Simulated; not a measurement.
Results of a calculation; reference values are marked as such.
No25+, configuration [Xe] 4f14 5d9 (the NIST ground configuration). Level of theory: scalar-relativistic Kohn-Sham, SCAN, spin-polarised, spherical densities, finite nucleus; open shells are filled with parallel spins first (spin-orbit coupling, left out, can overturn this in heavy ions); meta-GGA in the generalised Kohn-Sham scheme; Fermi nuclear charge, rms radius 5.9 fm (estimated from 0.836 A^(1/3) + 0.57 fm) (a radial shooting solver on a logarithmic mesh with Libxc functionals).

Radial electron density D(r) = 4 pi r^2 rho(r):

| r (bohr) | D(r) (e/bohr) | spin D(r) |
|---|---|---|
| 0.001088 | 42.73 | -0.0000769 |
| 0.001417 | 56.93 | -0.000100 |
| 0.001845 | 74.20 | -0.000127 |
| 0.002403 | 94.04 | -0.000154 |
| 0.003129 | 115.0 | -0.000178 |
| 0.004074 | 134.4 | -0.000191 |
| 0.005305 | 148.4 | -0.000182 |
| 0.006908 | 153.3 | -0.000128 |
| 0.008995 | 147.8 | 0.0000425 |
| 0.01171 | 136.9 | 0.000628 |
| 0.01525 | 132.4 | 0.00267 |
| 0.01986 | 147.0 | 0.00949 |
| 0.02586 | 179.7 | 0.0298 |
| 0.03367 | 205.8 | 0.0809 |
| 0.04384 | 197.3 | 0.184 |
| 0.05709 | 169.0 | 0.328 |
| 0.07434 | 172.1 | 0.413 |
| 0.0968 | 201.1 | 0.276 |
| 0.126 | 181.4 | 0.0139 |
| 0.1641 | 133.0 | 0.173 |
| 0.2137 | 141.9 | 0.727 |
| 0.2783 | 144.4 | 0.527 |
| 0.3624 | 86.11 | -0.0130 |
| 0.4718 | 52.15 | 1.04 |
| 0.6144 | 43.51 | 2.26 |
| 0.8 | 20.43 | 1.43 |
| 1.042 | 3.786 | 0.311 |
| 1.356 | 0.2280 | 0.0206 |
| 1.766 | 0.003385 | 0.000315 |

D(r) has 4 maxima, at r = 0.00685, 0.0362, 0.102, 0.249 bohr, and minima at 0.0145, 0.0639, 0.178 bohr, inside which lie 1.81, 10.66, 30.02 electrons.

The calculation behind this took 0.28 s of wall time on one thread (processor not recorded).
